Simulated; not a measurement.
`C[SiH](C)C` + HI → `C[SiH](C)I` + CH₄ at 400 K and 1 bar (ligand exchange at the Si–C bond).

Computed with an electronic-structure code on PBE0-D4/def2-TZVP structures; ΔE is electronic, products minus reactants. CCSD(T)/CBS adds triple-zeta CCSD(T) − MP2 to the extrapolated MP2 energy (def2 sets, frozen cores). This one scheme is used for every species. def2 core potentials past Kr. For I outer-core shells are correlated without core-valence functions, which leaves a few kJ/mol of doubt a bond.

```json
{"species": "`C[SiH](C)C`", "CCSD(T)/CBS energy (Eh)": "-409.29330", "H − E (kJ/mol)": "347.2", "S (J/(mol·K))": "370.0"}
{"species": "HI", "CCSD(T)/CBS energy (Eh)": "-298.03592", "H − E (kJ/mol)": "25.7", "S (J/(mol·K))": "215.0"}
{"species": "`C[SiH](C)I`", "CCSD(T)/CBS energy (Eh)": "-666.90817", "H − E (kJ/mol)": "251.4", "S (J/(mol·K))": "389.1"}
{"species": "CH₄", "CCSD(T)/CBS energy (Eh)": "-40.46206", "H − E (kJ/mol)": "131.3", "S (J/(mol·K))": "197.2"}
```

H − E and S are ideal-gas, rigid-rotor, harmonic terms from PBE0-D4/def2-TZVP. 1 Eh = 2625.50 kJ/mol, R = 8.31446 J/(mol·K).

By hand: ΔE, ΔH, ΔS and ΔG.

ΔE = (-666.90817) + (-40.46206) − (-409.29330) − (-298.03592) = -0.04101 Eh = -107.7 kJ/mol. Δ(H − E) = 251.4 + 131.3 − 347.2 − 25.7 = 9.8, so ΔH = -97.9 kJ/mol. ΔS = 389.1 + 197.2 − 370.0 − 215.0 = 1.3 J/(mol·K). ΔG = -97.9 − 400 × (1.3)/1000 = -98.4 kJ/mol.

By hand: the equilibrium constant, and the temperature at which ΔG would vanish if ΔH and ΔS stayed fixed.

log₁₀ K = −ΔG/(RT ln 10) = 12.8. ΔH and −TΔS have one sign here, so there is no such temperature.

The number of gas molecules stays the same, so ΔS is small and ΔH decides. A doubt of 5 kJ/mol in ΔE shifts log₁₀ K by 0.7 here. These are equilibria of isolated gas molecules and say nothing of rates. Largest T1 diagnostic: 0.009 (customary marks: 0.02 for closed shells, 0.045 for open ones).

ΔS is within the doubt of such terms, so its sign, and with it that verdict, could turn.

Wall-clock times of runs on species here (2 to 14 atoms): PBE0-D4/def2-TZVP relaxation (4 runs), 0.85 to 29 s each; PBE0-D4/def2-TZVP vibrational analysis (4 runs), 1.7 s to 4.1 min each. They ran on 2 to 4 threads of Arm Neoverse V2 (where recorded). Some hosts were shared, so the times are rough. The program was a development build.
